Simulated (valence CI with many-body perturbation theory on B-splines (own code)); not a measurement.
**Which ion has this spectrum?**

A relativistic CI+MBPT calculation for an atom or ion with 41 electrons gives these levels (eV):

```csv
J,Parity,E,g
5/2,even,0.00,1.22
5/2,even,104.51,1.31
7/2,even,111.59,1.17
3/2,even,112.84,1.10
11/2,even,112.96,1.09
9/2,even,116.36,1.12
5/2,even,118.95,1.12
7/2,even,121.37,1.05
1/2,even,122.22,1.68
3/2,even,133.77,0.81
5/2,even,215.15,1.35
7/2,even,221.16,1.21
11/2,even,221.87,1.09
9/2,even,222.88,1.14
```

The energies are calculated, and their last digits are not significant.

Task: Which is it?
A. Rf63+
B. Bh66+
C. Db64+
D. Hs67+

Result: C. Db64+, ground level (4d3/2^4 4d5/2) J=5/2.

Time and hardware: the calculation behind this needed 2.9 min (wall time) on one thread of Arm Neoverse V1. The host was shared, so the time is rough.
